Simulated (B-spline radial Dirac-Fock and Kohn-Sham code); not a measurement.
Rf⁺: non-radiative channels of the M5 vacancy

System: the Rf⁺ ion, 1s2 2s2 2p6 3s2 3p6 3d10 4s2 4p6 4d10 4f14 5s2 5p6 5d10 5f14 6s2 6p6 6d1 7s2 (predicted ground configuration).

Level of theory: independent-particle rates on relativistic LDA orbitals of the hole state (multipoles up to L = 3, Coulomb Auger matrix elements, transition energies from Dirac-Fock); a radial B-spline solver. Kinetic energies are configuration averages from the vacuum level; the two-hole energies are estimated from single-hole states.

```csv
transition,kinetic energy (eV),width (meV),share (%)
M5-N1N5,1531.6,142,2.9
M5-N2N5,1746.5,141,2.9
M5-N1N7,1996.0,91.0,1.9
M5-N2N7,2211.9,67.9,1.4
M5-N3N5,2226.3,192,4.0
M5-N4N5,2558.6,281,5.8
M5-N5N5,2642.0,304,6.3
M5-N4N7,3024.8,175,3.6
M5-N5N6,3084.9,276,5.7
M5-N5N7,3110.5,448,9.3
M5-N5O2,3361.2,35.8,0.7
M5-N5O3,3488.5,49.5,1.0
M5-N6N7,3550.1,819,17.0
M5-N4O5,3563.3,39.6,0.8
M5-N7N7,3574.3,555,11.5
M5-N5O4,3626.2,60.4,1.2
M5-N5O5,3645.8,108,2.2
M5-N5O6,3804.1,37.0,0.8
M5-N5O7,3807.4,56.3,1.2
M5-N6O5,4090.3,36.4,0.8
M5-N7O5,4113.2,73.9,1.5
M5-N6O7,4252.2,78.4,1.6
M5-N7O6,4271.7,99.4,2.1
M5-N7O7,4275.2,121,2.5
```

The listed channels hold 89 % of the non-radiative rate. Summed by principal shells, of 4.83 eV in all: MNN 75.7 %, MNO 21.8 %, MOO 1.6 %, MNP 0.8 %.

Values without a named source are computed, but for edge energies of neutral atoms, which are taken from tables.
